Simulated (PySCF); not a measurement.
C₂H₇NOSi₂, SMILES O[SiH2]C1=NC[SiH2]1. Heavy atoms are numbered as in [OH:1][SiH2:2][C:3]1=[N:4][CH2:5][SiH2:6]1. Hydrogens are named by the atom that carries them.

Geometry optimised at B3LYP-D3(BJ)/def2-SVP. This is a generated structure with no PubChem entry under its InChIKey; it may be hypothetical. Other conformers were not sampled.

Calculation: CAM-B3LYP/def2-TZVP in PySCF.

ESP charges are fitted to the potential on shells at 1.4 to 2.0 van der Waals radii. Atomic charges (e), one atom of each kind:

```csv
atom,Mulliken,meta-Löwdin,ESP fit,Löwdin
O1 (OH),-0.54,-0.76,-0.54,-0.14
Si2 (SiH2),0.48,0.90,0.50,0.20
C3,-0.11,-0.32,0.02,-0.40
N4,-0.22,-0.24,-0.29,0.09
C5 (CH2),-0.28,-0.34,-0.22,-0.38
Si6 (SiH2),0.26,0.59,0.32,0.35
H on O1,0.33,0.35,0.30,0.18
H on Si2,-0.06,-0.12,-0.10,-0.04
H on C5,0.13,0.12,0.12,0.13
H on Si6,-0.03,-0.09,-0.07,-0.03
```

Computed Mayer and Wiberg (Löwdin basis) orders of the bonds:
```json
[
 {"bond": "O1–Si2", "Mayer": "1.21", "Wiberg": "1.68"},
 {"bond": "Si2–C3", "Mayer": "0.92", "Wiberg": "1.08"},
 {"bond": "C3–N4", "Mayer": "1.74", "Wiberg": "2.14"},
 {"bond": "N4–C5", "Mayer": "0.93", "Wiberg": "1.26"},
 {"bond": "C3–Si6", "Mayer": "0.93", "Wiberg": "1.06"},
 {"bond": "C5–Si6", "Mayer": "0.96", "Wiberg": "1.09"}
]
```
